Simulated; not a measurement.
**Nudged elastic band run: C2H9B2NO**

Input file:

```yaml
crystal:
  periodic: [false, false, false]
  atoms:
    - { symbol: C, position_ang: [-1.817623, -1.163566, 0.741383] }
    - { symbol: B, position_ang: [-0.339165, -1.560985, 0.925697] }
    - { symbol: C, position_ang: [0.81784, -0.831772, 0.196857] }
    - { symbol: O, position_ang: [0.452224, 0.222432, -0.64424] }
    - { symbol: B, position_ang: [1.029953, 1.449018, -0.562048] }
    - { symbol: "N", position_ang: [0.646781, 2.451843, -1.456502] }
    - { symbol: H, position_ang: [-2.46105, -1.328534, 1.630498] }
    - { symbol: H, position_ang: [-2.197237, -1.884035, -0.029039] }
    - { symbol: H, position_ang: [-1.954216, -0.14759, 0.315054] }
    - { symbol: H, position_ang: [-0.014854, -2.515816, 1.624825] }
    - { symbol: H, position_ang: [1.553973, -0.498062, 0.980895] }
    - { symbol: H, position_ang: [1.397173, -1.607125, -0.374223] }
    - { symbol: H, position_ang: [1.879739, 1.678421, 0.2951] }
    - { symbol: H, position_ang: [-0.055774, 2.29324, -2.182927] }
    - { symbol: H, position_ang: [1.040337, 3.391732, -1.432031] }
basis:
  gaussian: { orbitals: def2-SVP }
hamiltonian:
  xc: lda
neb:
  order_check: false
  images: 9
  f_tol: 0.05
  max_iterations: 60
  initial_path: idpp
  final_atoms:
    - { symbol: C, position_ang: [-1.36362872, -2.10871496, 1.37169246] }
    - { symbol: B, position_ang: [-1.13056294, -0.9764659, 0.33847961] }
    - { symbol: C, position_ang: [0.29922157, -0.46021193, 0.04482892] }
    - { symbol: O, position_ang: [0.44715118, 0.52476133, -0.93022851] }
    - { symbol: B, position_ang: [1.12589861, 1.67704644, -0.69812122] }
    - { symbol: "N", position_ang: [1.25415549, 2.61930477, -1.72218537] }
    - { symbol: H, position_ang: [-1.91151051, -2.94726201, 0.88191369] }
    - { symbol: H, position_ang: [-2.07380296, -1.74972837, 2.15276866] }
    - { symbol: H, position_ang: [-0.45528636, -2.51197374, 1.86764664] }
    - { symbol: H, position_ang: [-2.08655127, -0.4870122, -0.25134937] }
    - { symbol: H, position_ang: [0.74011253, -0.13412629, 1.03000917] }
    - { symbol: H, position_ang: [0.91811335, -1.36434577, -0.21242302] }
    - { symbol: H, position_ang: [1.62297191, 1.89261264, 0.40482759] }
    - { symbol: H, position_ang: [0.84768613, 2.47111801, -2.64896291] }
    - { symbol: H, position_ang: [1.74413298, 3.50419897, -1.59959734] }
```

Launched with:

```bash
$ dft run input.yaml --threads 2 --pin off --max-ram 3072MiB --backend cpu --events-out ev --progress --plain --runs-dir out
```

Output, in part (warnings, iteration lines, the closing report on the highest movable image, with atoms numbered from 0):

```
NEB end point (image 0): max|allowed force component| = 8.655e-3 eV/Å (the criterion of neb.relax_end_points is 1.000e-2)
NEB end point (image 10): max|allowed force component| = 8.756e-3 eV/Å (the criterion of neb.relax_end_points is 1.000e-2)
NEB iter   1: max|band force component| = 2.437e0 eV/Å  barrier→ = 0.5690 eV  barrier← = 0.5061 eV  Δτ_max = 0.1193 Å  (326 SCF iters)
NEB iter   2: max|band force component| = 8.163e-1 eV/Å  barrier→ = 0.4198 eV  barrier← = 0.3569 eV  Δτ_max = 0.1582 Å  (259 SCF iters)
NEB iter   3: max|band force component| = 4.408e-1 eV/Å  barrier→ = 0.3888 eV  barrier← = 0.3258 eV  CI = image 4  Δτ_max = 0.1130 Å  (262 SCF iters)
NEB iter   4: max|band force component| = 3.965e-1 eV/Å  barrier→ = 0.3594 eV  barrier← = 0.2965 eV  CI = image 4  Δτ_max = 0.1736 Å  (264 SCF iters)
NEB iter   5: max|band force component| = 1.443e-1 eV/Å  barrier→ = 0.3333 eV  barrier← = 0.2704 eV  CI = image 4  Δτ_max = 0.2000 Å  (259 SCF iters)
NEB iter   6: max|band force component| = 2.572e-1 eV/Å  barrier→ = 0.3146 eV  barrier← = 0.2517 eV  CI = image 4  Δτ_max = 0.1003 Å  (260 SCF iters)
NEB iter   7: max|band force component| = 1.422e-1 eV/Å  barrier→ = 0.3035 eV  barrier← = 0.2406 eV  CI = image 4  Δτ_max = 0.1003 Å  (261 SCF iters)
NEB iter   8: max|band force component| = 3.382e-1 eV/Å  barrier→ = 0.3006 eV  barrier← = 0.2377 eV  CI = image 4  Δτ_max = 0.0501 Å  (262 SCF iters)
NEB iter   9: max|band force component| = 7.387e-1 eV/Å  barrier→ = 0.2984 eV  barrier← = 0.2355 eV  CI = image 6  Δτ_max = 0.0501 Å  (264 SCF iters)
NEB iter  10: max|band force component| = 3.768e-1 eV/Å  barrier→ = 0.2995 eV  barrier← = 0.2365 eV  CI = image 4  Δτ_max = 0.1000 Å  (264 SCF iters)
NEB iter  11: max|band force component| = 8.600e-1 eV/Å  barrier→ = 0.2935 eV  barrier← = 0.2305 eV  CI = image 6  Δτ_max = 0.1004 Å  (265 SCF iters)
NEB iter  12: max|band force component| = 6.395e-1 eV/Å  barrier→ = 0.2917 eV  barrier← = 0.2287 eV  CI = image 6  Δτ_max = 0.1949 Å  (261 SCF iters)
NEB iter  13: max|band force component| = 2.460e-1 eV/Å  barrier→ = 0.2903 eV  barrier← = 0.2273 eV  CI = image 6  Δτ_max = 0.1045 Å  (263 SCF iters)
NEB iter  14: max|band force component| = 1.464e-1 eV/Å  barrier→ = 0.2894 eV  barrier← = 0.2264 eV  CI = image 6  Δτ_max = 0.1664 Å  (263 SCF iters)
NEB iter  15: max|band force component| = 2.414e-1 eV/Å  barrier→ = 0.2885 eV  barrier← = 0.2255 eV  CI = image 6  Δτ_max = 0.0782 Å  (258 SCF iters)
NEB iter  16: max|band force component| = 1.887e-1 eV/Å  barrier→ = 0.2876 eV  barrier← = 0.2247 eV  CI = image 6  Δτ_max = 0.0621 Å  (263 SCF iters)
NEB iter  17: max|band force component| = 1.596e-1 eV/Å  barrier→ = 0.2868 eV  barrier← = 0.2238 eV  CI = image 6  Δτ_max = 0.0469 Å  (263 SCF iters)
NEB iter  18: max|band force component| = 9.401e-2 eV/Å  barrier→ = 0.2861 eV  barrier← = 0.2231 eV  CI = image 6  Δτ_max = 0.0443 Å  (265 SCF iters)
NEB iter  19: max|band force component| = 5.275e-2 eV/Å  barrier→ = 0.2854 eV  barrier← = 0.2224 eV  CI = image 6  Δτ_max = 0.0517 Å  (268 SCF iters)
NEB iter  20: max|band force component| = 1.278e-1 eV/Å  barrier→ = 0.2847 eV  barrier← = 0.2217 eV  CI = image 6  Δτ_max = 0.0259 Å  (264 SCF iters)
NEB iter  21: max|band force component| = 5.251e-2 eV/Å  barrier→ = 0.2843 eV  barrier← = 0.2214 eV  CI = image 6  Δτ_max = 0.0433 Å  (270 SCF iters)
NEB iter  22: max|band force component| = 4.092e-2 eV/Å  barrier→ = 0.2838 eV  barrier← = 0.2208 eV  CI = image 6  Δτ_max = 0.0466 Å  (268 SCF iters)
NEB iter  23: max|band force component| = 4.092e-2 eV/Å  barrier→ = 0.2832 eV  barrier← = 0.2203 eV  CI = image 6  Δτ_max = 0.0386 Å  (30 SCF iters)
NEB iter  24: max|band force component| = 7.285e-2 eV/Å  barrier→ = 0.2829 eV  barrier← = 0.2199 eV  CI = image 6  Δτ_max = 0.0517 Å  (30 SCF iters)
NEB iter  25: max|band force component| = 5.203e-2 eV/Å  barrier→ = 0.2827 eV  barrier← = 0.2197 eV  CI = image 6  Δτ_max = 0.0517 Å  (265 SCF iters)
NEB iter  26: max|band force component| = 7.723e-2 eV/Å  barrier→ = 0.2825 eV  barrier← = 0.2196 eV  CI = image 6  Δτ_max = 0.0259 Å  (261 SCF iters)
NEB iter  27: max|band force component| = 1.112e-1 eV/Å  barrier→ = 0.2824 eV  barrier← = 0.2194 eV  CI = image 6  Δτ_max = 0.0129 Å  (269 SCF iters)
NEB iter  28: max|band force component| = 5.235e-2 eV/Å  barrier→ = 0.2823 eV  barrier← = 0.2194 eV  CI = image 6  Δτ_max = 0.0259 Å  (241 SCF iters)
NEB iter  29: max|band force component| = 2.284e-2 eV/Å  barrier→ = 0.2823 eV  barrier← = 0.2193 eV  CI = image 6  Δτ_max = 0.0000 Å  (506 SCF iters)
Total energy: -7043.49445605 eV, -258.8436470077 hartree
Atom 0 at    -1.561719    -0.484354     1.425745 Å, force    -0.003832    -0.001414    -0.005175 eV/Å
Atom 1 at    -0.421520    -1.290586     0.761451 Å, force     0.002891    -0.005363     0.006199 eV/Å
Atom 2 at     1.055748    -0.752923     0.688729 Å, force    -0.002181     0.002706    -0.003937 eV/Å
Atom 3 at     1.027144    -0.297855    -0.659860 Å, force     0.000055    -0.000985     0.001078 eV/Å
Atom 4 at     0.681765     0.985666    -0.968810 Å, force    -0.003362     0.000829    -0.000679 eV/Å
Atom 5 at     0.635081     1.364906    -2.311061 Å, force     0.001090    -0.000620    -0.000758 eV/Å
Atom 6 at    -2.487471    -1.058011     1.635173 Å, force     0.000897     0.000375    -0.000340 eV/Å
Atom 7 at    -1.843265     0.266615     0.641994 Å, force     0.001035     0.002296     0.002220 eV/Å
Atom 8 at    -1.256284     0.115373     2.310043 Å, force     0.001244    -0.000021     0.000679 eV/Å
Atom 9 at    -0.666528    -2.290590     0.097717 Å, force     0.000150     0.000657    -0.000664 eV/Å
Atom 10 at     1.286682     0.092769     1.379983 Å, force    -0.000530     0.000458     0.000182 eV/Å
Atom 11 at     1.855575    -1.519194     0.790471 Å, force     0.000038    -0.000338     0.000913 eV/Å
Atom 12 at     0.426091     1.797824    -0.085844 Å, force     0.002372     0.000792     0.000218 eV/Å
Atom 13 at     0.843289     0.707866    -3.067212 Å, force    -0.000083     0.000418    -0.000274 eV/Å
Atom 14 at     0.403513     2.311695    -2.609220 Å, force     0.000215     0.000212     0.000337 eV/Å
Dipole moment:    -0.032208     0.252804    -0.169372 e Å
```

The forces met the threshold. The band force fell under the threshold earlier too, but the program's further tests of the path sent the band on. A vibrational analysis at the climbing image gives one clearly imaginary mode, 59i cm⁻¹: a first-order saddle point.

Final band (atoms are numbered from 1 in the order of the input):

| image | path coordinate (Å) | energy (kJ/mol) | dihedral H10–B2–C3–O4 (°) |
| --- | --- | --- | --- |
| 0 | 0.00 | 0.0 | 177 |
| 1 | 1.22 | 0.7 | 175 |
| 2 | 2.43 | 4.2 | 161 |
| 3 | 3.65 | 22.8 | 124 |
| 4 | 4.87 | 22.9 | 91 |
| 5 | 6.08 | 22.6 | 83 |
| 6 | 7.30 | 27.2 | 69 |
| 7 | 8.59 | 23.0 | 45 |
| 8 | 9.88 | 13.2 | 24 |
| 9 | 11.17 | 7.9 | 7 |
| 10 | 12.46 | 6.1 | -2 |

Run time: 11 min on 2 threads of Arm Neoverse N1 (shared host), peak memory 0.16 GiB.
